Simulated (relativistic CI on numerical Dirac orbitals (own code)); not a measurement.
Radial Dirac CI calculation of Pb LXXII.

Command:

```sh
python run_levels.py task.json out
```

Input:

```
atom Pb  Z=82  charge=71  electrons=11
nucleus A=208  rms_radius_fm=5.5012
hamiltonian dirac-coulomb  breit=on  qed=on  c_scale=1
orbitals kli  potential=per-configuration
slater_scale 0.5
correlation none
mixing on
grid step=0.0125 r_max=2
scf mixing=0.4 start=green max_iterations=150 tolerance=2e-08 node_fill=0.05
configurations
  [Ne] 3s
  [Ne] 3p
  [Ne] 3d
end
```

Output:

```
SCF 1: [Ne] 3s
 iter      energy (Ha)   residual   last orbital (Ha)
    1    -14252.990107   4.63e+00   -390.19453
    2    -14268.256763   2.76e+00   -367.93475
    3    -14276.544266   5.13e-02   -337.01705
    4    -14276.547424   9.38e-03   -336.89230
    5    -14276.548059   9.17e-05   -336.82208
    6    -14276.548058   1.20e-05   -336.82232
    7    -14276.548058   4.32e-07   -336.82225
    8    -14276.548058   1.10e-08   -336.82224
SCF 2: [Ne] 3p
 iter      energy (Ha)   residual   last orbital (Ha)
    1    -14230.243817   4.65e+00   -361.26485
    2    -14245.966510   2.78e+00   -338.60046
    3    -14254.464787   5.26e-02   -307.39489
    4    -14254.469774   1.00e-02   -307.27364
    5    -14254.470279   8.41e-05   -307.19842
    6    -14254.470279   1.07e-05   -307.19864
    7    -14254.470279   5.64e-07   -307.19857
    8    -14254.470279   9.19e-09   -307.19856
SCF 3: [Ne] 3d
 iter      energy (Ha)   residual   last orbital (Ha)
    1    -14211.042587   4.65e+00   -353.03921
    2    -14227.211642   2.78e+00   -328.31863
    3    -14235.918764   5.29e-02   -294.49806
    4    -14235.926518   1.02e-02   -294.29079
    5    -14235.926819   8.53e-05   -294.21052
    6    -14235.926820   9.94e-06   -294.21103
    7    -14235.926820   3.45e-07   -294.21102
    8    -14235.926820   7.20e-10   -294.21102
orbital energies (Ha): 1s -3478.6706  2s -812.8261  2p1/2 -793.7381  2p3/2 -710.7157  3s -336.8222
configuration averages (Ha): Dirac-Coulomb, Breit, QED
  3s                          -14276.548058   18.637483   16.460627
  3p                          -14254.470279   18.705746   16.214427
  3d                          -14235.926820   18.479601   16.172932
levels: no., configuration, term, J, E (cm-1), weight
   1 3s                     2S   1/2              0.0  1.00
   2 3p                     2P*  1/2        1521287.9  1.00
   3 3p                     2P*  3/2        6449026.6  1.00
   4 3d                     2D   3/2        8159001.7  1.00
   5 3d                     2D   5/2        9256524.0  1.00
lowest total energy -14241.449948 Ha
end: converged
```

Against the reference input this run has: Slater scale 0.5. The reference run ends at -14241.449948 Ha with Breit and QED terms. The change (Slater scale 0.5) leaves the energy and the levels as they were.
